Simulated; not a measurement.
C2H4AlN, SMILES `C#[C][AlH][NH2]`. Total charge 0; spin multiplicity 1.

```xyz
8

C     0.628    0.760   -2.304
C     0.107    0.334   -1.299
Al   -0.746   -0.345    0.267
N     0.179   -0.330    1.765
H     1.088    1.136   -3.191
H    -2.219   -0.906    0.256
H     1.123    0.011    1.852
H    -0.160   -0.660    2.654
```

Problem. What are the harmonic wavenumbers in cm⁻¹ at PBE0-D4/def2-TZVP (finite differences of forces, unscaled)? (An estimate is asked.)

Solution. The program gave: 122, 186, 284, 400, 429, 527, 558, 596, 723, 738, 740, 844, 1566, 1965, 2129, 3458, 3610, 3702.

Problem. Is this a minimum?

Solution. Yes, all 18 modes are real.

Problem. Give the ideal-gas thermochemistry at 298.15 K and 1 bar (rigid rotor, harmonic oscillator; point group Cs, symmetry number 1).

Solution. Zero-point energy 135.0 kJ/mol; H(298) − E = 153.4 kJ/mol; entropy 313.6 J/(mol·K), of which translation 161.7, rotation 104.9, vibration 47.0; G(298) − E = 59.9 kJ/mol.

Problem. And at 400, 500, 600, 800 and 1000 K?

Solution. 
| T (K) | H − E (kJ/mol) | S (J/mol/K) | G − E (kJ/mol) |
| --- | --- | --- | --- |
| 400 | 163.9 | 343.6 | 26.4 |
| 500 | 175.3 | 369.0 | -9.2 |
| 600 | 187.5 | 391.3 | -47.3 |
| 800 | 213.9 | 429.2 | -129.5 |
| 1000 | 242.3 | 460.8 | -218.6 |

Wall times of runs on this molecule (8 atoms): PBE0-D4/def2-TZVP relaxation, 20 s; PBE0-D4/def2-TZVP vibrational analysis, 94 s. They ran on 2 threads of Arm Neoverse V1. The hosts were shared, so the times are rough. The program was a development build.
